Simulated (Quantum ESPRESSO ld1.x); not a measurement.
Input (ld1.x (Quantum ESPRESSO 7.5)):

```
 &input
    zed=91.0,
    iswitch=1,
    rel=2,
    dft='REVPBE',
    config='[Rn] 5f2 6d1',
    rel_dist='average',
    verbosity='high',
    lsmall=.true.,
    prefix='ld1',
    max_out_wfc=37,
    file_charge='ld1.rho',
 /
```

It prints (banner and zero overlaps left out):

```
     Program LD1 v.7.5 starts

     --------------------------- All-electron run ----------------------------

     dirac relativistic calculation

     atomic number is 91.00
     dft =REVPBE   lsd =0 sic =0 latt =0  beta=0.20 tr2=1.0E-14
     Exchange-correlation= REVPBE
                           (   1   4   4   4   0   0   0)
     mesh =2141 r(mesh) = 100.39782 a.u. xmin = -8.00 dx = 0.00800
     1 Ry =  13.60569312 eV, c = 137.03599908

     n l j   nl                  e(Ry)          e(Ha)          e(eV)
     Spin orbit split results
     1 0 0.5 1S 1( 2.00)   -8291.320385150   -4145.660192575-112809.1607448
     2 0 0.5 2S 1( 2.00)   -1542.720031188    -771.360015594 -20989.7753190
     2 1 0.5 2P 1( 2.00)   -1486.620971277    -743.310485639 -20226.5087254
     2 1 1.5 2P 1( 4.00)   -1220.008861102    -610.004430551 -16599.0661715
     3 0 0.5 3S 1( 2.00)    -388.583375663    -194.291687831  -5286.9461620
     3 1 0.5 3P 1( 2.00)    -363.198779592    -181.599389796  -4941.5711378
     3 1 1.5 3P 1( 4.00)    -301.944951611    -150.972475805  -4108.1703517
     4 0 0.5 4S 1( 2.00)     -98.948967828     -49.474483914  -1346.2692911
     4 1 0.5 4P 1( 2.00)     -87.569783681     -43.784891841  -1191.4476036
     4 1 1.5 4P 1( 4.00)     -71.693491745     -35.846745872   -975.4396476
     3 2 1.5 3D 1( 4.00)    -261.787447065    -130.893723532  -3561.7996682
     3 2 2.5 3D 1( 6.00)    -249.295871513    -124.647935756  -3391.8431246
     5 0 0.5 5S 1( 2.00)     -22.489680731     -11.244840366   -305.9876945
     5 1 0.5 5P 1( 2.00)     -18.125058561      -9.062529280   -246.6039846
     5 1 1.5 5P 1( 4.00)     -14.435258940      -7.217629470   -196.4017033
     4 2 1.5 4D 1( 4.00)     -53.580381239     -26.790190619   -728.9982245
     4 2 2.5 4D 1( 6.00)     -50.653539457     -25.326769728   -689.1765134
     6 0 0.5 6S 1( 2.00)      -4.276998821      -2.138499411    -58.1915335
     5 2 1.5 5D 1( 4.00)      -8.068927535      -4.034463768   -109.7833519
     5 2 2.5 5D 1( 6.00)      -7.524936180      -3.762468090   -102.3819724
     4 3 2.5 4F 1( 6.00)     -26.875254576     -13.437627288   -365.6564664
     4 3 3.5 4F 1( 8.00)     -26.120832485     -13.060416243   -355.3920309
     6 1 0.5 6P 1( 2.00)      -3.031771542      -1.515885771    -41.2493532
     6 1 1.5 6P 1( 4.00)      -2.428258527      -1.214129264    -33.0381403
     5 3 2.5 5F 1( 0.86)      -1.122973838      -0.561486919    -15.2788374
     5 3 3.5 5F 1( 1.14)      -1.069857751      -0.534928875    -14.5561562
     6 2 1.5 6D 1( 0.40)      -1.048697815      -0.524348907    -14.2682606
     6 2 2.5 6D 1( 0.60)      -1.001260494      -0.500630247    -13.6228430
     Averaged results
     1 0     1S 1( 2.00)   -8291.320385150   -4145.660192575-112809.1607448
     2 0     2S 1( 2.00)   -1542.720031188    -771.360015594 -20989.7753190
     2 1     2P 1( 6.00)   -1308.879564494    -654.439782247 -17808.2136895
     3 0     3S 1( 2.00)    -388.583375663    -194.291687831  -5286.9461620
     3 1     3P 1( 6.00)    -322.362894271    -161.181447136  -4385.9706137
     4 0     4S 1( 2.00)     -98.948967828     -49.474483914  -1346.2692911
     4 1     4P 1( 6.00)     -76.985589057     -38.492794529  -1047.4422996
     3 2     3D 1(10.00)    -254.292501733    -127.146250867  -3459.8257421
     5 0     5S 1( 2.00)     -22.489680731     -11.244840366   -305.9876945
     5 1     5P 1( 6.00)     -15.665192147      -7.832596073   -213.1357971
     4 2     4D 1(10.00)     -51.824276170     -25.912138085   -705.1051979
     6 0     6S 1( 2.00)      -4.276998821      -2.138499411    -58.1915335
     5 2     5D 1(10.00)      -7.742532722      -3.871266361   -105.3425242
     4 3     4F 1(14.00)     -26.444156239     -13.222078119   -359.7910747
     6 1     6P 1( 6.00)      -2.629429532      -1.314714766    -35.7752113
     5 3     5F 1( 2.00)      -1.092621788      -0.546310894    -14.8658768
     6 2     6D 1( 1.00)      -1.020235422      -0.510117711    -13.8810101

     final scf error:  8.0E-15 reached in  39 iterations

     Etot =  -54603.699562 Ry,  -27301.849781 Ha, -742921.179621 eV

     Ekin =   66620.737466 Ry,   33310.368733 Ha,  906421.309588 eV
     Encl = -140610.493585 Ry,  -70305.246793 Ha,-1913103.225596 eV
     Eh   =   20324.749117 Ry,   10162.374559 Ha,  276532.299289 eV
     Exc  =    -938.692560 Ry,    -469.346280 Ha,  -12771.562902 eV
```

Run on one thread of a shared host, so times are rough (Intel(R) Xeon(R) Processor @ 2.60GHz): 0.83 s of CPU time, 2.7 s wall, 39 iterations on 2141 mesh points.
